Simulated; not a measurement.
Species: Mc. Configuration: [Rn] 5f14 6d10 7s2 7p3 (a chosen configuration; the ground configuration is not known). Calculated with a radial shooting solver on a logarithmic mesh with Libxc functionals: non-relativistic Kohn-Sham, LDA (Slater exchange, Perdew-Wang correlation), spin-polarised, spherical densities, point nucleus; open shells are filled with parallel spins first (spin-orbit coupling, left out, can overturn this in heavy ions); relativity is left out, which matters for an element this heavy.

Radial electron density D(r) = 4 pi r^2 rho(r):

r (bohr)   D(r) (e/bohr)    spin D(r)
0.0008349          7.986  -0.00000996
0.0009797          10.64   -0.0000130
0.00115            14.09   -0.0000168
0.001349           18.53   -0.0000212
0.001583           24.19   -0.0000261
0.001873           31.67   -0.0000309
0.002198           40.48   -0.0000338
0.002579           51.08   -0.0000321
0.003027           63.49   -0.0000208
0.003552           77.56   0.00000917
0.004168           92.84    0.0000731
0.004931           109.3     0.000204
0.005787           124.3     0.000430
0.006791           137.0     0.000813
0.007969           146.1      0.00143
0.009352           150.5      0.00239
0.01097            150.1      0.00380
0.01298            146.2      0.00585
0.01523            142.4      0.00833
0.01788            143.0       0.0111
0.02098            151.7       0.0136
0.02462            169.5       0.0150
0.02912            194.0       0.0140
0.03418            214.3       0.0100
0.04011            223.1      0.00377
0.04707            217.6     -0.00205
0.05523            204.9     -0.00300
0.06481            198.7      0.00411
0.07667            208.4       0.0175
0.08998            224.5       0.0259
0.1056             227.0       0.0202
0.1239             206.4      0.00423
0.1454             179.1     -0.00176
0.1706             170.9       0.0170
0.2019             181.7       0.0429
0.2369             177.7       0.0364
0.278              140.5      0.00595
0.3262             94.65      0.00818
0.3828             75.39       0.0591
0.4528             82.20       0.0838
0.5314             83.52       0.0317
0.6236             66.40     -0.00339
0.7318             44.37       0.0768
0.8588             31.24        0.198
1.008              26.08        0.192
1.192              21.60       0.0398
1.399              15.62      -0.0373
1.642              9.813        0.141
1.927              5.901        0.544
2.261              3.840        0.966
2.653              2.761         1.19
3.139              1.953         1.13
3.683              1.269        0.864
4.322             0.7084        0.537
5.072             0.3297        0.271
5.952             0.1251        0.109
6.985            0.03780       0.0346
8.263           0.008175      0.00776
9.697           0.001418      0.00138
11.38          0.0001778     0.000175

D(r) has 5 maxima, at r = 0.00997, 0.0408, 0.0998, 0.215, 0.498 bohr, and minima at 0.0164, 0.0643, 0.165, 0.389 bohr, inside which lie 1.88, 11.37, 31.88, 61.97 electrons.

The calculation behind this took 0.27 s of wall time on one thread (processor not recorded).
